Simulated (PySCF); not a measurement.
# Simulated characterisation data

[PySCF: PBE0/pcSseg-1 with gauge-including orbitals; geometry: GFN2-xTB; no relativistic terms; one conformer; equivalent nuclei averaged; gas phase]

References, each an isolated molecule treated in the same way: TMS for ¹H (σref 31.72), ¹³C (σref 186.93). Splittings of carbon signals by F and P are missing where no couplings were computed. Where no couplings were computed, multiplicities follow the n + 1 count of equivalent neighbours, and m marks all less simple cases (inequivalent or close neighbours, rings, F or P nearby). Shifts are as computed. Against solution values, carbons near 30 ppm lie about +3 ppm off and those near 130 ppm about +5 ppm. Of 1309 compounds with measured shifts, 239 miss one by over three times the rms of a fit or turn the order of signals round; such compounds aren't used in these exercises.

**1.** `C#C[Si@H]([SiH3])C(C)C`, C₅H₁₂Si₂. ¹H NMR (600 MHz, computed): δ 4.56 (m, 1H), 3.45 (d, 3H), 2.00 (d, 1H), 1.43 (m, 1H), 1.23 (d, 3H), 1.09 (d, 3H). ¹³C{¹H} NMR (computed): δ 105.6, 88.5, 21.6, 20.7, 20.1.

**2.** `C#C[C@@H]([SiH3])[C@H](C)[SiH3]`, C₅H₁₂Si₂. ¹H NMR (600 MHz, computed): δ 4.07 (d, 3H), 3.97 (d, 3H), 1.76 (m, 1H), 1.72 (m, 1H), 1.25 (m, 1H), 1.19 (m, 3H). ¹³C{¹H} NMR (computed): δ 91.8 (C), 78.6 (CH), 23.9 (CH), 20.1 (CH3), 18.9 (CH).

**3.** SMILES O(C)[SiH2][SiH2]F, CH₇FOSi₂. ¹H NMR (600 MHz, computed): δ 5.60 (m, 2H), 5.25 (m, 2H), 3.62 (s, 3H). ¹³C{¹H} NMR (computed): δ 56.1.

Timing: 3 timed runs behind this (PBE0/pcSseg-1 NMR shielding; inputs of 12 to 19 atoms) took 10 to 75 s of wall time each, on one thread of Arm Neoverse N1 or Arm Neoverse V2. The hosts were shared with other jobs, which can slow a run.
